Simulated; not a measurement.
The numbers below are computed, except where a source is named.
The lanthanum ion La4+, 53 electrons, occupied as [Kr] 4d9 5s2 5p5 4f1 (not the ground configuration). Level of theory: Dirac Kohn-Sham, B86b exchange with PBE correlation, spin-unpolarised, spherical densities, finite nucleus; open shells fill j = l - 1/2 first; Fermi nuclear charge, rms radius 4.855 fm (a radial shooting solver on a logarithmic mesh with Libxc functionals).

Unscreened Slater integrals over Kohn-Sham orbitals (hartree). Large and small components are both included. Empty in this configuration: 4f7/2.

\begin{tabular}{lr}
integral & value \\ \hline
F0(4f5/2,4f5/2) & 0.89043 \\
F2(4f5/2,4f5/2) & 0.42247 \\
F4(4f5/2,4f5/2) & 0.26480 \\
F0(4f5/2,5p3/2) & 0.61479 \\
F2(4f5/2,5p3/2) & 0.23197 \\
G2(4f5/2,5p3/2) & 0.12779 \\
G4(4f5/2,5p3/2) & 0.099000 \\
F0(4f5/2,5p1/2) & 0.63292 \\
G2(4f5/2,5p1/2) & 0.14096 \\
F0(4f5/2,5s1/2) & 0.67804 \\
G3(4f5/2,5s1/2) & 0.14596 \\
F0(4f5/2,4f7/2) & 0.88747 \\
F2(4f5/2,4f7/2) & 0.42106 \\
F4(4f5/2,4f7/2) & 0.26391 \\
G2(4f5/2,4f7/2) & 0.42049 \\
G4(4f5/2,4f7/2) & 0.26357 \\
G6(4f5/2,4f7/2) & 0.18953 \\
F0(5p3/2,5p3/2) & 0.52384 \\
F2(5p3/2,5p3/2) & 0.28533 \\
F0(5p3/2,5p1/2) & 0.53333 \\
G2(5p3/2,5p1/2) & 0.28875 \\
F0(5p3/2,5s1/2) & 0.55552 \\
G1(5p3/2,5s1/2) & 0.37266 \\
F0(5p3/2,4f7/2) & 0.61390 \\
F2(5p3/2,4f7/2) & 0.23278 \\
G2(5p3/2,4f7/2) & 0.12919 \\
G4(5p3/2,4f7/2) & 0.099927 \\
F0(5p1/2,5p1/2) & 0.54358 \\
F0(5p1/2,5s1/2) & 0.56763 \\
G1(5p1/2,5s1/2) & 0.39088 \\
F0(5p1/2,4f7/2) & 0.63196 \\
G4(5p1/2,4f7/2) & 0.10899 \\
F0(5s1/2,5s1/2) & 0.59624 \\
F0(5s1/2,4f7/2) & 0.67686 \\
G3(5s1/2,4f7/2) & 0.14711 \\
F0(4f7/2,4f7/2) & 0.88453 \\
F2(4f7/2,4f7/2) & 0.41968 \\
F4(4f7/2,4f7/2) & 0.26304 \\
F6(4f7/2,4f7/2) & 0.18915 \\
\end{tabular}

The run behind this took 0.13 s of wall time on one thread (processor not recorded).
